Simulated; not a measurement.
CoH(CO)4 (C4HCoO4) was relaxed with r2SCAN-D4 (def2-SVP, def2-SVPD) in these states: charge +1 doublet, charge -1 doublet, neutral singlet, neutral triplet. The geometries follow in no particular order.

A:

Cartesian coordinates in Å:
```
Co -0.050 -0.017 0.041
H -1.150 -0.394 0.946
C 1.283 0.440 -1.056
O 2.138 0.733 -1.760
C -0.082 1.417 1.088
O -0.151 2.316 1.798
C -1.365 -0.190 -1.140
O -2.254 -0.317 -1.854
C 0.625 -1.509 0.729
O 1.008 -2.479 1.208
```

B:

```xyz
10

Co    0.111    0.060   -0.053
H     1.157    0.324    1.043
C    -0.782   -0.041   -1.669
O    -1.431   -0.158   -2.604
C    -1.084   -0.692    1.127
O    -1.767   -1.145    1.924
C     1.334   -1.430   -0.271
O     2.398   -1.854   -0.375
C    -0.168    1.936    0.353
O     0.232    3.000    0.525
```

C:

Cartesian coordinates in Å:
```
Co 0.0197 -0.2955 0.0330
H -0.1288 -0.9916 -1.2625
C 0.2331 0.3625 1.7737
O 0.3613 0.7640 2.8220
C -0.1891 1.3471 -0.8527
O -0.3204 2.3063 -1.4361
C 1.7665 -0.6441 -0.4243
O 2.8212 -0.8705 -0.7631
C -1.7420 -0.8218 0.0731
O -2.8215 -1.1564 0.0370
```

D:

Cartesian coordinates in Å:
```
Co -0.033 -0.157 -0.040
H 0.806 -1.088 -0.923
C -1.006 1.170 1.070
O -0.885 2.287 1.415
C -1.084 -1.606 0.026
O -1.611 -2.642 -0.061
C -0.061 0.856 -1.479
O 0.014 1.452 -2.478
C 1.417 -0.119 0.956
O 2.441 -0.152 1.515
```

Task: Judge from the bond lengths which geometry belongs to which state (an estimate).

Result: A is the neutral singlet (Co1–C3 1.786 Å, Co1–C9 1.776 Å, Co1–C7 1.776 Å); B is the neutral triplet (Co1–C3 1.849 Å, Co1–C9 1.940 Å, Co1–C7 1.940 Å); C is the charge +1 doublet (Co1–C3 1.873 Å, Co1–C9 1.839 Å, Co1–C7 1.839 Å); D is the charge -1 doublet (Co1–C3 1.985 Å, Co1–C9 1.760 Å, Co1–C7 1.760 Å).

At r2SCAN-D4/def2-SVPD the highest occupied level of the relaxed charge -1 doublet lies above zero (up to 0.71 eV). By energy differences its removal costs 0.61 eV (each at its own geometry, to the charge 0 singlet, at PBE0-D4/def2-TZVPD). At PBE0-D4/def2-TZVP a singlet lies 1.74 eV below the neutral triplet.

Wall time of the runs with 10 atoms in the input: r2SCAN-D4/def2-SVP relaxation (3 runs), 18 s to 1.9 min each; r2SCAN-D4/def2-SVPD relaxation, 4.1 min. They ran on 4 threads of Arm Neoverse V2. Launch command: `dft run in.yaml --threads 4 --pin off --events-out ev --progress --plain --max-ram 8704MiB`. Each time covers all that its run computed. The hosts were shared, and the program was a development build.
